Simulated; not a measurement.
A set of 12 reactions (ligand exchange), with CCSD(T)/CBS values in kJ/mol:

```json
{"reaction": "`C[CH2][Al]([F])[Cl]` + CH₃SH → `C[S][Al]([F])[Cl]` + `CC`", "ΔE": "-110.5"}
{"reaction": "`[F][GaH][B](S)Cl` + HCl → `[F][GaH][Cl]` + `SBCl`", "ΔE": "-117.2"}
{"reaction": "`[AlH2][C]#C[O][SbH2]` + `CCN[SiH3]` → `CC[N]([AlH2])[SiH3]` + `C#C[O][SbH2]`", "ΔE": "-22.0"}
{"reaction": "`C[C](C)(C)[Sn]([Cl])([Cl])[Cl]` + `OCC(F)(F)F` → `FC(F)(F)C[O][Sn]([Cl])([Cl])[Cl]` + `CC(C)C`", "ΔE": "2.0"}
{"reaction": "`C[SiH](C)[N]([GeH3])[SiH2][SiH3]` + HBr → `C[SiH](C)Br` + `[SiH3][SiH2][NH][GeH3]`", "ΔE": "-34.6"}
{"reaction": "`[OH][Ge][N]([SiH3])[SiH3]` + H–F → `[F][Ge][N]([SiH3])[SiH3]` + H₂O", "ΔE": "-40.0"}
{"reaction": "`B/N=C(/C)Cl` + `[F][Al]([F])[SH]` → `B[S][Al]([F])[F]` + `CC(=N)Cl`", "ΔE": "9.4"}
{"reaction": "`[CH3][AlH][Zn][CH3]` + `[NH2][AlH][OH]` → `[CH3][Zn][O][AlH][NH2]` + `[CH3][AlH2]`", "ΔE": "-50.7"}
{"reaction": "`[F][GaH][B](S)Cl` + H–F → `[F][GaH][F]` + `SBCl`", "ΔE": "-82.6"}
{"reaction": "`[CH3][AlH][CH](F)F` + `[OH][GaH2]` → `[CH3][AlH][O][GaH2]` + `FCF`", "ΔE": "-189.1"}
{"reaction": "`CO[SiH2]S[SiH2]F` + CH₃OH → `CO[SiH2]F` + `CO[SiH2]S`", "ΔE": "-33.0"}
{"reaction": "`[NH2][Ti]([F])([F])[Cl]` + CH₃NH₂ → `C[NH][Ti]([F])([F])[Cl]` + NH₃", "ΔE": "-20.1"}
```

Isolated molecules relaxed with PBE0-D4/def2-TZVP; ΔE leaves out vibrations. CCSD(T)/CBS is the MP2 limit (def2-TZVPP, def2-QZVPP) plus CCSD(T) − MP2 in def2-TZVPP, frozen cores. This one scheme is used for every species. Functionals use def2-TZVPP. B3LYP here is the variant with VWN-RPA as its local correlation; programs differ in this. Elements past krypton have def2 core potentials. For Br, Ga, Ge, Sb, Sn, Ti outer-core shells are correlated without core-valence functions, which leaves a few kJ/mol of doubt a bond. Scalar relativity is left out up to krypton. Each species was taken in one conformer, which may not be the lowest. Close contacts that the SMILES don't draw, and that count in the energies: H···Al 1.92 Å in `B[S][Al]([F])[F]`.

(1) Give the mean, mean absolute and largest difference (level minus CCSD(T)/CBS, kJ/mol) for: BLYP-D4, r2SCAN-D4, PBE0-D4, B3LYP-D4, r2SCAN0-D4, CAM-B3LYP-D4, PBE, BLYP, r2SCAN, PBE0, CAM-B3LYP, HF/def2-SVP, HF/def2-QZVPP, SCS-MP2/def2-QZVPP. (Best estimate.)

The largest T1 diagnostic in the set is 0.024, for `[NH2][Ti]([F])([F])[Cl]` (customary mark 0.02).

CCSD(T)/CBS is a level of theory with its own doubt, and the functionals carry their triple-zeta basis error, so these figures describe this set and don't rank the functionals.

Results:

(1) The calculation gave: 
| level | mean | mean absolute | largest |
| --- | --- | --- | --- |
| BLYP-D4 | 4.6 | 5.9 | 27.1 |
| r2SCAN-D4 | -0.5 | 4.3 | -10.2 |
| PBE0-D4 | 4.8 | 5.4 | 16.8 |
| B3LYP-D4 | 2.1 | 4.4 | 23.4 |
| r2SCAN0-D4 | -1.1 | 4.9 | -9.4 |
| CAM-B3LYP-D4 | -1.3 | 7.1 | 23.3 |
| PBE | 5.0 | 8.8 | 19.4 |
| BLYP | -0.5 | 12.8 | 29.3 |
| r2SCAN | -1.4 | 5.3 | -11.9 |
| PBE0 | 2.3 | 7.2 | -18.0 |
| CAM-B3LYP | -4.0 | 11.2 | 23.8 |
| HF/def2-SVP | -12.5 | 21.2 | -47.4 |
| HF/def2-QZVPP | -14.4 | 23.7 | -48.5 |
| SCS-MP2/def2-QZVPP | -4.6 | 5.6 | -15.8 |

Wall times of runs on species here (2 to 22 atoms): BLYP-D4/def2-TZVPP single point (45 runs), 0.15 to 8.6 s each on 2 to 8 threads, plus one NVIDIA H100 GPU for 5 of the runs; CAM-B3LYP-D4/def2-TZVPP single point (45 runs), 0.2 to 12 s each on 2 to 8 threads, plus one NVIDIA H100 GPU for 5 of the runs; r2SCAN0-D4/def2-TZVPP single point (45 runs), 0.4 to 25 s each on 2 to 8 threads, plus one NVIDIA H100 GPU for 5 of the runs; MP2/def2-QZVPP single point (28 runs), 3.4 to 57 s each on 2 to 8 threads, plus one NVIDIA H100 GPU for 5 of the runs; PBE0-D4/def2-TZVP relaxation (45 runs), 0.65 s to 4.9 min each on 2 to 8 threads, plus one NVIDIA H100 GPU for 6 of the runs; PBE0-D4/def2-TZVP vibrational analysis (43 runs), 0.8 s to 5.6 min each on 2 to 8 threads, plus one NVIDIA H100 GPU for 4 of the runs. They ran on various AMD EPYC, Arm Neoverse and Intel Xeon processors (where recorded). Some hosts and some GPUs were shared with other jobs. The program was a development build.
